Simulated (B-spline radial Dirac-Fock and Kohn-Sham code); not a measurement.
**Form factor and incoherent scattering function of Sm**

System: the Sm atom, configuration 1s2 2s2 2p6 3s2 3p6 3d10 4s2 4p6 4d10 4f5 5s2 5p6 6s2 6p1 (not the ground configuration).

The computed values come from a radial finite-basis atomic code: relativistic Hartree-Fock (Dirac-Fock) wave functions, averaged over the configuration. f₀ is the Fourier transform of the spherical electron density, S the Waller-Hartree incoherent function, and s = sin θ/λ. The electron scattering factor follows from the Mott-Bethe formula f_e = 0.023934 Å⁻¹·(Z − f₀)/s².

```
s (Å⁻¹)      f₀       S  f_e (Å)
      0  62.000   0.000        –
   0.05  60.299   2.129   16.281
    0.1  56.953   5.219   12.080
   0.15  53.626   7.836    8.908
    0.2  50.393  10.324    6.945
   0.25  47.165  12.679    5.681
    0.3  44.030  14.903    4.779
   0.35  41.107  17.003    4.082
    0.4  38.455  18.941    3.522
   0.45  36.071  20.688    3.065
    0.5  33.925  22.258    2.688
    0.6  30.185  25.025    2.115
    0.7  27.013  27.511    1.709
    0.8  24.319  29.818    1.409
    0.9  22.073  31.975    1.180
      1  20.238  33.992    1.000
    1.1  18.751  35.866    0.855
    1.2  17.535  37.585    0.739
    1.4  15.615  40.533    0.566
    1.6  14.009  42.876    0.449
    1.8  12.506  44.764    0.366
      2  11.074  46.343    0.305
    2.5   8.102  49.465    0.206
      3   6.267  51.820    0.148
    3.5   5.274  53.647    0.111
      4   4.671  55.091    0.086
      5   3.726  57.181    0.056
      6   2.874  58.532    0.039
```

f₀ starts at the number of electrons, 62, and has fallen to half at s ≈ 0.58 Å⁻¹. The sum of ⟨r²⟩ over the electrons is 105.5 bohr². It fixes the forward electron scattering factor, f_e(0) = (a₀/3)Σ⟨r²⟩ = 18.613 Å.
